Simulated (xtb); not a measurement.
xtb input (GFN2-xTB):

```bash
xtb mol.xyz --gfn 2 --ohess tight --chrg -1 --uhf 1
```
mol.xyz:
```
4

In    -0.00945856    -0.03723354    -0.01586006
H      0.70446812    -0.50372845     1.49047370
H     -0.32745627     1.65704167    -0.30352332
H     -0.33267891    -1.15736112    -1.16720887
```

Output:

```
           -------------------------------------------------
          |                Calculation Setup                |
           -------------------------------------------------

           -------------------------------------------------
          |                 G F N 2 - x T B                 |
           -------------------------------------------------

        Reference                      10.1021/acs.jctc.8b01176
      * Hamiltonian:
        H0-scaling (s, p, d)           1.850000    2.230000    2.230000
        zeta-weighting                 0.500000
      * Dispersion:
        s8                             2.700000
        a1                             0.520000
        a2                             5.000000
        s9                             5.000000
      * Repulsion:
        kExp                           1.500000    1.000000
        rExp                           1.000000
      * Coulomb:
        alpha                          2.000000
        third order                    shell-resolved
        anisotropic                    true
        a3                             3.000000
        a5                             4.000000
        cn-shift                       1.200000
        cn-exp                         4.000000
        max-rad                        5.000000

          ...................................................
          :                      SETUP                      :
          :.................................................:
          :  # basis functions                  13          :
          :  # atomic orbitals                  12          :
          :  # shells                            6          :
          :  # electrons                         7          :
          :  max. iterations                   250          :
          :  Hamiltonian                  GFN2-xTB          :
          :  restarted?                      false          :
          :  GBSA solvation                  false          :
          :  PC potential                    false          :
          :  electronic temp.          300.0000000     K    :
          :  accuracy                    1.0000000          :
          :  -> integral cutoff          0.2500000E+02      :
          :  -> integral neglect         0.1000000E-07      :
          :  -> SCF convergence          0.1000000E-05 Eh   :
          :  -> wf. convergence          0.1000000E-03 e    :
          :  Broyden damping             0.4000000          :
          :  net charge                         -1          :
          :  unpaired electrons                  1          :
          ...................................................

 iter      E             dE          RMSdq      gap      omega  full diag
   1     -2.7965500 -0.279655E+01  0.702E+00    0.37       0.0  T
   2     -2.7874335  0.911649E-02  0.104E+01    0.67       1.0  T
   3     -2.8235919 -0.361584E-01  0.246E+00    0.45       1.0  T
   4     -2.8265010 -0.290903E-02  0.102E+00    0.60       1.0  T
   5     -2.8263130  0.187978E-03  0.885E-01    0.53       1.0  T
   6     -2.8268118 -0.498797E-03  0.731E-02    0.57       1.0  T
[...]
 ---------------------------------------------------------------------------

Topologies differ in total number of bonds
Writing topology from bond orders to xtbtopo.mol

molecular dipole:
                 x           y           z       tot (Debye)
 q only:       -0.491      -0.033       0.205
   full:       -0.555      -0.040       0.233       1.532
molecular quadrupole (traceless):
                xx          xy          yy          xz          yz          zz
Refinement of some symmetry elements was terminated before convergence was reached.
Some symmetry elements may remain unidentified.
Molecule has the following symmetry elements: (C3) 3*(sigma)
It seems to be the C3v point group
 q only:        7.946       1.482      -5.161      -5.764      -0.641      -2.785
  q+dip:        7.501       1.402      -4.872      -5.443      -0.607      -2.629
   full:       10.018       1.867      -6.506      -7.267      -0.807      -3.512

           -------------------------------------------------
          |                Geometry Summary                 |
           -------------------------------------------------

      molecular mass/u    :      117.8419089
   center of mass at/Å    :       -0.4244437      -0.0580304       0.1893968
  moments of inertia/u·Å² :        0.8925855E+01   0.8939340E+01   0.1533365E+02
rotational constants/cm⁻¹ :        0.1888630E+01   0.1885780E+01   0.1099388E+01

           -------------------------------------------------
          |               Frequency Printout                |
           -------------------------------------------------
 projected vibrational frequencies (cm⁻¹)
eigval :       -0.00    -0.00     0.00     0.00     0.00     0.00
eigval :      200.73   327.46   327.54   721.84   722.83   875.86
 reduced masses (amu)
   1: 33.56   2:106.25   3:104.74   4: 82.29   5:  7.54   6:  5.15   7:  3.58   8:  1.94
   9:  1.94  10:  2.58  11:  2.58  12:  1.36
 IR intensities (km·mol⁻¹)
   1: 27.41   2:  6.33   3:  8.99   4: 31.07   5: 65.32   6: 20.39   7:431.67   8:158.73
   9:158.27  10:******  11:******  12:181.22
 Raman intensities (Ä⁴*amu⁻¹)
   1:  0.00   2:  0.00   3:  0.00   4:  0.00   5:  0.00   6:  0.00   7:  0.00   8:  0.00
   9:  0.00  10:  0.00  11:  0.00  12:  0.00
 output can be read by thermo (or use thermo option).
 writing <g98.out> molden fake output.
 recommended (thermochemical) frequency scaling factor: 1.0
           -------------------------------------------------
          |             Thermodynamic Functions             |
           -------------------------------------------------

c3v symmetry found (for desy threshold:  0.10E+00) used in thermo

          ...................................................
          :                      SETUP                      :
          :.................................................:
          :  # frequencies                           6      :
          :  # imaginary freq.                       0      :
          :  linear?                             false      :
          :  only rotor calc.                    false      :
          :  symmetry                              c3v      :
          :  rotational number                       3      :
          :  scaling factor                  1.0000000      :
          :  rotor cutoff                   50.0000000 cm⁻¹ :
          :  imag. cutoff                  -20.0000000 cm⁻¹ :
          :.................................................:

    mode    ω/cm⁻¹     T·S(HO)/kcal·mol⁻¹    T·S(FR)/kcal·mol⁻¹   T·S(vib)
   ------------------------------------------------------------------------
       1    200.73    -0.63399 ( 99.62%)    -0.64256 (  0.38%)    -0.63402
   ------------------------------------------------------------------------

   temp. (K)  partition function   enthalpy   heat capacity  entropy
                                   cal/mol     cal/K/mol   cal/K/mol   J/K/mol
 298.15  VIB   2.76                 1004.346      7.184      5.387
         ROT   891.                  888.752      2.981     16.478
         INT  0.246E+04             1893.099     10.165     21.865
         TR   0.124E+28             1481.254      4.968     40.189
         TOT                        3374.3526    15.1332    62.0544   259.6358

       T/K    H(0)-H(T)+PV         H(T)/Eh          T*S/Eh         G(T)/Eh
   ------------------------------------------------------------------------
    298.15    0.537737E-02    0.126134E-01    0.294841E-01   -0.168706E-01
   ------------------------------------------------------------------------

         :::::::::::::::::::::::::::::::::::::::::::::::::::::
         ::                  THERMODYNAMIC                  ::
         :::::::::::::::::::::::::::::::::::::::::::::::::::::
Note: The following floating-point exceptions are signalling: IEEE_UNDERFLOW_FLAG IEEE_DENORMAL
normal termination of xtb
         :: total free energy          -2.909369258874 Eh   ::
         ::.................................................::
         :: total energy               -2.892498616806 Eh   ::
         :: zero point energy           0.007236048941 Eh   ::
         :: G(RRHO) w/o ZPVE           -0.024106691010 Eh   ::
         :: G(RRHO) contrib.           -0.016870642069 Eh   ::
         :::::::::::::::::::::::::::::::::::::::::::::::::::::

optimized geometry written to: xtbopt.xyz

           -------------------------------------------------
          | TOTAL ENERGY               -2.892498616806 Eh   |
          | TOTAL ENTHALPY             -2.879885194667 Eh   |
          | TOTAL FREE ENERGY          -2.909369258874 Eh   |
          | GRADIENT NORM               0.000057696824 Eh/α |
          | HOMO-LUMO GAP               5.031094080726 eV   |
           -------------------------------------------------

------------------------------------------------------------------------
------------------------------------------------------------------------
 total:
 SCF:
 ANC optimizer:
 analytical hessian:
```
